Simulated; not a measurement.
A set of 12 reactions (ligand exchange), with CCSD(T)/CBS values in kJ/mol:

```
                                                                    reaction      ΔE
         `N[SiH2][SiH](N)Cl` + `N[SiH2]N` → `N[SiH2]N[SiH](N)Cl` + `N[SiH3]`   -88.3
                                   `N[AsH]CO` + H₂Te → `N[AsH][TeH]` + CH₃OH   -90.2
                                       `CCSBF` + `N=C=O` → `O=C=NBF` + `CCS`   -30.4
                    `N[SiH]([SiH3])[InH2]` + HCl → `N[SiH](Cl)[InH2]` + SiH₄  -115.8
                                 `C[S][Mg][Br]` + HCl → `C[S][Mg][Cl]` + HBr     9.7
                          `B[As](N)[GaH2]` + `BO` → `B[O][GaH2]` + `B[AsH]N`    33.1
                            `F[SiH](Br)Br` + `O=CO` → `O=CO[SiH](F)Br` + HBr     2.0
`[OH][W]([OH])([OH])([F])=[S]` + HCl → `[OH][W]([OH])([OH])(=[S])[Cl]` + H–F     4.2
            `C[NH][AlH][SiH3]` + `O[SiH3]` → `[SiH3][O][AlH][SiH3]` + CH₃NH₂   -63.2
               `[OH][GeH]([Cl])[GeH3]` + HCl → `[Cl][GeH]([Cl])[GeH3]` + H₂O   -44.5
                     `O[C](=S)[GaH][F]` + `C#CS` → `C#C[S][GaH][F]` + `OC=S`   -67.7
                          `C[NH][AlH][SiH3]` + HCl → `C[NH][AlH][Cl]` + SiH₄  -163.5
```

Isolated molecules relaxed with PBE0-D4/def2-TZVP; ΔE leaves out vibrations. CCSD(T)/CBS is the MP2 limit (def2-TZVPP, def2-QZVPP) plus CCSD(T) − MP2 in def2-TZVPP, frozen cores. This one scheme is used for every species. DFT in def2-TZVPP. B3LYP here is the variant with VWN-RPA as its local correlation; programs differ in this. Elements past krypton have def2 core potentials. For As, Br, Ga, Ge, In, Mg, Te, W outer-core shells are correlated without core-valence functions, which leaves a few kJ/mol of doubt a bond. Scalar relativity is left out up to krypton. One conformer a species, not always the lowest.

Q: Give the mean, mean absolute and largest difference (level minus CCSD(T)/CBS, kJ/mol) for: PBE-D4, PBE0-D4, B2PLYP, PBE, r2SCAN, B3LYP, HF/def2-TZVPP, SCS-MP2/def2-TZVPP, CCSD(T)/def2-TZVPP, HF/def2-QZVPP, MP2/def2-QZVPP, HF/CBS(def2), MP2/CBS(def2), CCSD/CBS(def2). (Estimate.)

A: the program gave:
| level | mean | mean absolute | largest |
| --- | --- | --- | --- |
| PBE-D4 | 8.5 | 9.6 | 20.3 |
| PBE0-D4 | 4.7 | 6.0 | 12.4 |
| B2PLYP | -1.5 | 4.2 | 11.3 |
| PBE | 8.6 | 9.6 | 23.0 |
| r2SCAN | 2.6 | 3.5 | 19.0 |
| B3LYP | -0.3 | 6.3 | 22.3 |
| HF/def2-TZVPP | -10.5 | 15.5 | -41.0 |
| SCS-MP2/def2-TZVPP | -3.6 | 5.5 | -11.7 |
| CCSD(T)/def2-TZVPP | 1.3 | 3.8 | 11.5 |
| HF/def2-QZVPP | -11.3 | 16.2 | -43.8 |
| MP2/def2-QZVPP | -3.9 | 4.6 | -16.0 |
| HF/CBS(def2) | -11.5 | 16.3 | -44.2 |
| MP2/CBS(def2) | -4.1 | 6.1 | -19.0 |
| CCSD/CBS(def2) | -1.4 | 2.3 | -6.1 |

The largest T1 diagnostic in the set is 0.022, for `[OH][W]([OH])([OH])([F])=[S]` (customary mark 0.02).

CCSD(T)/CBS is a level of theory with its own doubt, and the functionals carry their triple-zeta basis error, so these figures describe this set and don't rank the functionals.

Wall times of runs on species here (2 to 14 atoms): PBE-D4/def2-TZVPP single point (41 runs), 0.2 to 5.5 s each on 2 to 4 threads, plus one NVIDIA H100 GPU for one of the runs; PBE0-D4/def2-TZVPP single point (41 runs), 0.15 to 6.5 s each on 2 to 4 threads, plus one NVIDIA H100 GPU for one of the runs; CCSD(T)/def2-QZVPP single point (15 runs), 0.75 s to 8 min each on 2 to 4 threads, plus one NVIDIA H100 GPU for 2 of the runs; MP2/def2-QZVPP single point (26 runs), 4.3 to 37 s each on 2 to 4 threads, plus one NVIDIA H100 GPU for one of the runs; CCSD(T)/def2-TZVPP single point (41 runs), 0.25 s to 6.1 min each on 2 to 4 threads, plus one NVIDIA H100 GPU for 3 of the runs; PBE0-D4/def2-TZVP vibrational analysis (38 runs), 0.8 s to 4.2 min each on 2 to 4 threads. They ran on various AMD EPYC, Arm Neoverse and Intel Xeon processors (where recorded). Some hosts and some GPUs were shared with other jobs. The program was a development build.
